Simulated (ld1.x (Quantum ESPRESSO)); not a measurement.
Building the PAW potential for neptunium (PBE, scalar-relativistic).

Np (Z = 93), PAW, made with ld1.x (Quantum ESPRESSO) 7.5 (PBE, scalar-relativistic). Core [Xe] 4f14 5d10, reference 5f4 6s2 6p6 6d1 7s2 7p0. Waves: 6s (bound): rcut 1.80, rcutus 2.05 bohr; 7s (bound): rcut 1.80, rcutus 2.05 bohr; 6p (bound): rcut 2.30, rcutus 2.60 bohr; 7p (bound, empty): rcut 2.30, rcutus 2.60 bohr; 6d (bound): rcut 3.15, rcutus 3.45 bohr; 6d channel at 0.2 Ry: rcut 3.15, rcutus 3.45 bohr; 5f (bound): rcut 1.45, rcutus 1.95 bohr; 5f channel at 4.25 Ry: rcut 1.45, rcutus 1.95 bohr. Local part: all-electron potential smoothed inside 2.50 bohr (lloc = -1). Core correction: Bessel-smoothed model core inside 1.95 bohr. Augmentation charge: BESSEL, radius 1.35 bohr.

All-electron outer shells of the reference configuration (PBE, scalar-relativistic, ld1.x):

```csv
shell,level (eV),outermost node (bohr),outermost maximum (bohr)
5p,-217.36,0.40,0.69
5d,-104.66,0.42,0.78
6s,-49.96,0.76,1.32
6p,-23.99,0.87,1.58
7s,-4.30,1.71,3.42
5f,-4.27,0.43,1.02
6d,-2.26,1.05,2.35
7p,-1.14,2.17,4.92
```

Task: Is the overlap operator S = 1 + Σ q|β⟩⟨β| positive definite (Bessel basis up to 400 Ry)?

Result: No: its lowest eigenvalue is -0.024, in the p channel, so the generalised eigenproblem breaks down once the basis is large enough.

Its largest configuration-test error is -18 meV (5f4 6s2 6p6 6d0 7s0 7p0). Test run stopped at test 6 of 7 (negative rho).

The ghost test of this file was not conclusive. Its overlap operator is not positive definite in a basis up to 400 Ry (lowest eigenvalue p -0.02), so the file is unfit for use: the generalised eigenproblem breaks down once the basis is large enough, and its test numbers describe a broken file.

Run time: the run behind this took 4.8 s (wall time) on one thread (processor not recorded).
